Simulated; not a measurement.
Calculated with an electronic-structure code (gas phase, PBE0-D4/def2-TZVP geometries, no zero-point term in ΔE). CBS: MP2 limit from def2 TZ/QZ plus the TZ coupled-cluster correction, frozen cores. Functionals use def2-TZVPP. def2 core potentials past Kr. For Zr outer-core shells are correlated without core-valence functions, which leaves a few kJ/mol of doubt a bond. Scalar relativity is left out up to krypton. Each species was taken in one conformer, which may not be the lowest.

Reaction (redistribution): `C[NH][Zr]([Cl])([Cl])[O]C` + `[F][Zn][Cl]` → `C[NH][Zr]([Cl])([Cl])[Cl]` + `C[O][Zn][F]`

```
         level  ΔE (kJ/mol)
     r2SCAN-D4         83.2
      BHLYP-D4         95.0
          BLYP         82.5
        r2SCAN         82.8
          PBE0         89.1
   HF/def2-SVP        106.8
MP2/def2-TZVPP         84.1
MP2/def2-QZVPP         85.4
```

(1) What does CCSD(T)/CBS give? (An estimate is asked.)

Largest T1 diagnostic among the species: 0.017.

Results:

(1) Computed: +90.5 kJ/mol. The listed levels differ from it by -7.3, 4.5, -8.0, -7.7, -1.4, 16.3, -6.4, -5.1 kJ/mol.

Leaving LDA and LC-ωPBE aside and taking each functional with its dispersion term where it has one, the values, not all of them listed here, spread over 14.4 kJ/mol, from revPBE-D4 to BHLYP-D4. From BLYP to BHLYP (50 % exact exchange), in def2-TZVPP and without D4, ΔE moves by +14.1 kJ/mol.

Wall-clock times of runs on species here (3 to 14 atoms): revPBE-D4/def2-TZVPP single point (4 runs), 0.75 to 23 s each on 2 to 4 threads, plus one NVIDIA H100 GPU for 2 of the runs; PBE0-D4/def2-TZVP vibrational analysis (3 runs), 14 s to 4.2 min each on 2 to 4 threads, plus one NVIDIA H100 GPU for 2 of the runs. The processor was Arm Neoverse V1 (where recorded). Some hosts and some GPUs were shared with other jobs. The program was a development build.
